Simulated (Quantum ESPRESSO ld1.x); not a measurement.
Q: All-electron atom: Np V in [Rn] 5f3. Method: Dirac Kohn-Sham, LDA (Slater exchange, Perdew-Zunger correlation), spin-unpolarised, spherical densities, point nucleus; open shells are shared between the two j in proportion to 2j + 1; computed with ld1.x of Quantum ESPRESSO 7.5.

Spin-orbit splittings of the eigenvalues, e(l+1/2) - e(l-1/2), with zeta = 2 splitting/(2l+1) and mean radii in bohr:

| shell | occ. | splitting (eV) | zeta (eV) | <r> j=l-1/2 | <r> j=l+1/2 |
|---|---|---|---|---|---|
| 2p | 6 | 4038 | 2692 | 0.04495 | 0.05532 |
| 3p | 6 | ? | ? | 0.1360 | 0.1546 |
| 3d | 10 | 188.2 | 75.27 | 0.1332 | 0.1387 |
| 4p | 6 | 244.9 | 163.3 | 0.3126 | 0.3496 |
| 4d | 10 | 44.87 | 17.95 | 0.3458 | 0.3568 |
| 4f | 14 | 11.81 | 3.373 | 0.3448 | 0.3502 |
| 5p | 6 | 59.26 | 39.51 | 0.6778 | 0.7571 |
| 5d | 10 | 8.852 | 3.541 | 0.8435 | 0.8711 |
| 5f | 3 | 1.109 | 0.3167 | 1.263 | 1.289 |
| 6p | 6 | 10.75 | 7.167 | 1.553 | 1.751 |
| 6d | 0 | 1.112 | 0.4448 | 2.258 | 2.326 |

Estimate the 3p splitting.

A: 933.0 eV (zeta = 622.0 eV).

The calculation behind this took 1.1 s of wall time on one thread (processor not recorded).
